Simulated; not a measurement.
`CBC(C)F` + `OC[BH][AlH2]` → `CBCO` + `CC(F)[BH][AlH2]`  (redistribution)

Computed with an electronic-structure code on PBE0-D4/def2-TZVP structures; ΔE is electronic, products minus reactants. CBS: MP2 limit from def2 TZ/QZ plus the TZ coupled-cluster correction, frozen cores. DFT in def2-TZVPP. Each species was taken in one conformer, which may not be the lowest. Close contacts that the SMILES don't draw, and that count in the energies: Al···F 2.07 Å in `CC(F)[BH][AlH2]`.

Problem. Is it downhill or uphill in electronic energy at CCSD(T)/CBS, and by how much? (Best estimate.)

Solution. Computed: Downhill: ΔE = -6.2 kcal/mol.

Problem. What do these levels give: r2SCAN-D4, ωB97M-V, r2SCAN, HF/def2-TZVPP, MP2/def2-TZVPP, SCS-MP2/def2-TZVPP, CCSD/def2-TZVPP, CCSD(T)/def2-TZVPP, HF/def2-QZVPP, MP2/def2-QZVPP, SCS-MP2/def2-QZVPP, CCSD/CBS(def2)? (An estimate is asked.)

Solution. Computed: r2SCAN-D4 -7.4, ωB97M-V -7.0, r2SCAN -7.4, HF/def2-TZVPP -2.6, MP2/def2-TZVPP -6.0, SCS-MP2/def2-TZVPP -5.3, CCSD/def2-TZVPP -5.1, CCSD(T)/def2-TZVPP -5.9, HF/def2-QZVPP -2.7, MP2/def2-QZVPP -6.2, SCS-MP2/def2-QZVPP -5.5, CCSD/CBS(def2) -5.4 kcal/mol.

Largest T1 diagnostic among the species: 0.012.

The D4 term adds −0.7 kcal/mol with B3LYP and −0.4 kcal/mol with PBE0; it sums over pairs of atoms, weighted by their polarisabilities, and B3LYP, whose exchange is more repulsive, gets the larger term. In def2-TZVPP, CCSD(T) changes the Hartree–Fock value by −3.4 kcal/mol (the triples alone add −0.8 kcal/mol) and MP2 changes it by −3.4 kcal/mol.

B3LYP here is the variant with VWN-RPA as its local correlation; programs differ in this.

Wall-clock times of runs on species here (10 to 13 atoms): PBE0-D4/def2-TZVPP single point (4 runs), 2.2 to 3.6 s each; B97M-V/def2-TZVPP single point (3 runs), 7.5 to 12 s each; PBE0-D4/def2-TZVP relaxation (4 runs), 16 s to 1.7 min each; PBE0-D4/def2-TZVP vibrational analysis (3 runs), 2 to 3.3 min each. They ran on 2 to 4 threads of AMD EPYC 7R13 or Arm Neoverse V2. The hosts were shared, so the times are rough. The program was a development build.
